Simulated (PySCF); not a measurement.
Screening by computed properties: pick the candidate that meets the target.

Each SMILES stands for a single optimised conformer of the isolated species (atoms past krypton carry core potentials, spin–orbit coupling is left out). Electronic properties by PySCF.

Dipoles, sizes and rotational constants follow the conformer. The torsions of the flexible species, by atom-mapped SMILES:
- `[CH3:1][c:2]1[n:3][nH:4][c:5]([O:6][C:7]([F:8])([F:9])[F:10])[n:11]1`: N4–C5–O6–C7 -178°, C5–O6–C7–F8 179°
- `[F:1][SiH2:2]/[CH:3]=[CH:4]/[SiH3:5]`: F1–Si2–C3–C4 0°
- `[CH2:1]=[N:2][Si@@H:3]([NH:4][CH3:5])[N:6]([CH3:7])[CH3:8]`: C1–N2–Si3–N4 109°, N2–Si3–N4–C5 -88°, N2–Si3–N6–C7 -177°
- `[CH3:1][C:2](=[S:3])[c:4]1[n:5][cH:6][n:7][c:8]([F:9])[n:10]1`: C1–C2–C4–N5 -177°

The conformers of `[SiH3][SiH2]C1CCCC1` aren't listed.

Task: Wanted: smallest rotational constant below 0.7 GHz (PBE0-D3(BJ)/def2-SVP) and lowest singlet excitation below 6.4 eV (TDDFT CAM-B3LYP/def2-SVPD), at PBE0-D3(BJ)/def2-SVP geometries. Which candidate meets both?
A. `F[P](F)(F)->[Au][Br]`
B. `F[SiH2]/C=C/[SiH3]`
C. `N(=C)[Si@@H](NC)N(C)C`
D. `CC1=NNC(OC(F)(F)F)=N1`

Result: A. Computed values:
| species | smallest rotational constant | lowest singlet excitation |
| --- | --- | --- |
| F[P](F)(F)->[Au][Br] | 0.443 GHz | 5.20 eV |
| CC1=NNC(OC(F)(F)F)=N1 | 0.593 GHz | 6.85 eV |
| N(=C)[Si@@H](NC)N(C)C | 0.873 GHz | 4.05 eV |
| F[SiH2]/C=C/[SiH3] | 1.037 GHz | 5.93 eV |

Task: Wanted: electronic spatial extent ⟨r²⟩ about the centre of nuclear charge above 1600 bohr² (CAM-B3LYP/def2-SVPD) and dipole moment above 0.6 D (CAM-B3LYP/def2-SVPD), at PBE0-D3(BJ)/def2-SVP geometries. Which candidate meets both?
A. `F[SiH2]/C=C/[SiH3]`
B. `n1c(C(C)=S)nc(nc1)F`
C. `Cc1n[nH]c(OC(F)(F)F)n1`
D. `C=N[Si@@H](NC)N(C)C`
E. `C#CC#CC#N`

Result: C. Computed values:
| species | electronic spatial extent ⟨r²⟩ about the centre of nuclear charge | dipole moment |
| --- | --- | --- |
| C#CC#CC#N | 790 bohr² | 4.72 D |
| F[SiH2]/C=C/[SiH3] | 1084 bohr² | 1.44 D |
| C=N[Si@@H](NC)N(C)C | 1427 bohr² | 0.72 D |
| n1c(C(C)=S)nc(nc1)F | 1738 bohr² | 0.46 D |
| Cc1n[nH]c(OC(F)(F)F)n1 | 1806 bohr² | 1.73 D |

Task: Wanted: lowest triplet excitation (Tamm–Dancoff) between 3.7 eV and 6 eV (TDA CAM-B3LYP/def2-SVPD) and HOMO energy above -9.3 eV (CAM-B3LYP/def2-SVPD), at PBE0-D3(BJ)/def2-SVP geometries. Which candidate meets both?
A. `F[P](F)(F)->[Au][Br]`
B. `[SiH3][SiH2]C1CCCC1`
C. `F[SiH2]/C=C/[SiH3]`
D. `CN(C)[Si@@H](N=C)NC`

Result: A. Computed values:
```csv
species,lowest triplet excitation (Tamm–Dancoff),HOMO energy
CN(C)[Si@@H](N=C)NC,3.43 eV,-7.59 eV
F[SiH2]/C=C/[SiH3],4.03 eV,-9.49 eV
F[P](F)(F)->[Au][Br],4.99 eV,-9.04 eV
[SiH3][SiH2]C1CCCC1,6.32 eV,-9.17 eV
```

Wall times with 6 to 21 atoms in the input: TDDFT CAM-B3LYP/def2-SVPD (7 runs), 25 s to 14 min each; PBE0-D3(BJ)/def2-SVP geometry optimisation (4 runs), 46 s to 7.3 min each. They ran on one thread of Arm Neoverse V1 or Intel Xeon Platinum 8375C (where recorded). The times give a sense of scale, and aren't a controlled comparison. Some hosts were shared with other jobs, which can slow a run.
